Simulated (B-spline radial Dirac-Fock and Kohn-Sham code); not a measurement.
Kohn-Sham estimates against Dirac-Fock for the levels of U

System: atomic uranium, [Rn] 5f1 6d3 7s2 (not the ground configuration).

The density-functional columns are spherical, spin-unpolarised Dirac-Kohn-Sham results without Breit or QED terms: −ε is minus the orbital energy of the initial state and ΔSCF the difference of two total energies. The reference in the last column comes from Dirac-Fock (average of configuration) total-energy differences with a finite nucleus, the Breit interaction including its frequency dependence, and self-energy and vacuum-polarisation corrections. All numbers are from a B-spline atomic structure program, in eV; a selection of levels is shown. The Kohn-Sham columns are given as differences from the reference. For the 1s level of heavy atoms much of the gap between ΔSCF and the reference is the Breit and QED part, -735.9 eV here; for other levels the error of the functional can be larger.

| level | LDA −ε − DF | LDA ΔSCF − DF | Dirac-Fock |
| --- | --- | --- | --- |
| 1s | -38.5 | +730.9 | 115607.9 |
| 2s | -185.3 | -37.7 | 21780.7 |
| 2p1/2 | -112.0 | +81.9 | 20965.0 |
| 2p3/2 | -152.9 | -2.7 | 17183.4 |
| 3s | -116.0 | -71.4 | 5574.8 |
| 3p1/2 | -91.3 | -42.7 | 5206.5 |
| 3p3/2 | -92.9 | -51.4 | 4327.5 |
| 3d3/2 | -68.1 | -17.7 | 3747.4 |
| 3d5/2 | -71.0 | -23.0 | 3571.4 |
| 4s | -69.3 | -49.4 | 1466.4 |
| 4p1/2 | -58.6 | -38.7 | 1299.9 |
| 4p3/2 | -57.3 | -39.2 | 1068.7 |
| 4d3/2 | -42.4 | -24.2 | 802.6 |
| 4d5/2 | -42.2 | -24.5 | 760.1 |
| 4f5/2 | -20.8 | -2.4 | 408.3 |
| 4f7/2 | -21.1 | -3.0 | 397.6 |
| 5s | -26.4 | -16.5 | 344.4 |
| 5p1/2 | -20.3 | -10.8 | 277.5 |
| 5p3/2 | -20.9 | -12.2 | 223.1 |
| 5d3/2 | -9.0 | -1.2 | 121.3 |
| 5d5/2 | -9.1 | -1.4 | 113.1 |
| 5f | -3.5 | +2.1 | 13.19 |
| 6s | -8.2 | -3.0 | 61.61 |
| 6p1/2 | -4.6 | +0.3 | 39.54 |
| 6p3/2 | -4.5 | 0.0 | 29.51 |
| 6d | -2.1 | +1.3 | 6.13 |
| 7s | -0.9 | +1.8 | 5.94 |

Values without a named source are computed, but for edge energies of neutral atoms, which are taken from tables.
